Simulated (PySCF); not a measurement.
C7H12N (doublet state).
Cartesian coordinates in Å at the GFN2-xTB level; atoms count from 1:
```
atom  x, y, z in Å
C1     0.7308    0.8305   -1.3107
C2     0.5981   -0.3333   -0.4137
C3     1.7764   -0.5703    0.4920
C4     2.9826   -0.0660    0.3132
C5    -0.6634   -0.0567    0.3977
C6    -0.6464    0.6933    1.4905
C7    -1.9326   -0.6448   -0.1565
N8    -2.1132   -0.2519   -1.5476
H9     0.3225    0.7973   -2.3005
H10    1.0169    1.7793   -0.8980
H11    0.4227   -1.2378   -1.0062
H12    1.5732   -1.2268    1.3289
H13    3.2065    0.5813   -0.5185
H14    3.7961   -0.2853    0.9845
H15   -1.5453    0.9188    2.0405
H16    0.2692    1.1033    1.8802
H17   -1.8554   -1.7386   -0.1373
H18   -2.7768   -0.3553    0.4925
H19   -2.9474   -0.6817   -1.9321
H20   -2.2197    0.7552   -1.6117
```

The hyperfine couplings belong to this conformer and change with its torsions.

As a line formula: `[CH2][C@@H](C=C)C(=C)CN` [radical].

Theory: PySCF 2.14.0, UKS B3LYP, pcH-1 on C H N, non-relativistic, mean-field spin-orbit, GIAO. Geometry: GFN2-xTB, one conformer, isolated molecule. The geometry wasn't refined by DFT: couplings that depend on bond lengths, twists or pyramidal angles can differ widely from those at the functional's own minimum. No stability test was run, so a lower SCF solution isn't excluded.

Q: What is the g tensor, term by term?

A: 
```
                    Δg (ppm)     1     2     3
relativistic mass correction  -147  -147  -147
            gauge correction     7    29    34
   orbital Zeeman/spin–orbit    44   398   598
                       total   -96   281   485
```

So g = 2.00222, 2.00260, 2.00280 and g_iso = 2.00254; the tensor is rhombic: the two nearest values differ by 35 % of g3 − g1. Axes: g2 points within 14° of the C1–H9 bond.

Q: At 33.992 GHz, how far is the centre of the isotropic spectrum from where a free electron (g = 2.002319) resonates?

A: B = hν/(g μB) with μB/h = 13.99624 MHz/mT gives 1212.92 mT for the free electron and 1212.78 mT at g_iso, 0.14 mT lower.

Q: How much does each term add to the isotropic shift?

A: The orbital-Zeeman/spin–orbit term 347, the mass correction -147 and the gauge correction 23 ppm, for a total of 223 ppm. The orbital-Zeeman/spin–orbit term is the largest in size. The mass correction is the same along every axis, so the anisotropy comes from the other two: their spans along these axes are 27 (gauge) and 554 ppm (orbital Zeeman/spin–orbit).

Q: What effective moment and Curie constant follow for a powder?

A: With the mean of g² = 4.0102 and S(S+1) = 0.75: μ_eff = √(⟨g²⟩S(S+1)) = 1.734 μB and χT = 0.12505·⟨g²⟩·S(S+1) = 0.376 cm³ K/mol (cgs; spin-Hamiltonian part alone).

Q: In a frozen sample, at which fields do the three g values resonate at 9.5, 34, 94 and 263 GHz (hyperfine left aside), and which band first spreads them over more than twice a line width of 0.5 mT?

A: 
```csv
band,GHz,B(g3) mT,B(g2) mT,B(g1) mT,spread mT
X,9.5,338.90,338.94,339.00,0.10
Q,34.0,1212.91,1213.03,1213.26,0.35
W,94.0,3353.34,3353.68,3354.31,0.97
J,263.0,9382.22,9383.18,9384.94,2.72
```

The spread grows in proportion to the frequency. J band is the first where it exceeds 1.0 mT.

The largest Mulliken spin populations are on C1 (+1.05), C6 (+0.08) and C2 (-0.07). C1 is the only atom above +0.15. The angles at C1 add up to 358.3°, so it is nearly planar; its axial dipolar tensor and the negative couplings of its protons fit spin in a p orbital normal to that plane.

The HOMO–LUMO gaps are 5.44 eV among the α and 5.12 eV among the β orbitals.

Run time: the PySCF run behind this (20 atoms in its input) needed 99 s of wall time on one thread of Arm Neoverse V1, with a peak memory of 1.1 GiB. The host was shared with other jobs, which can slow a run.
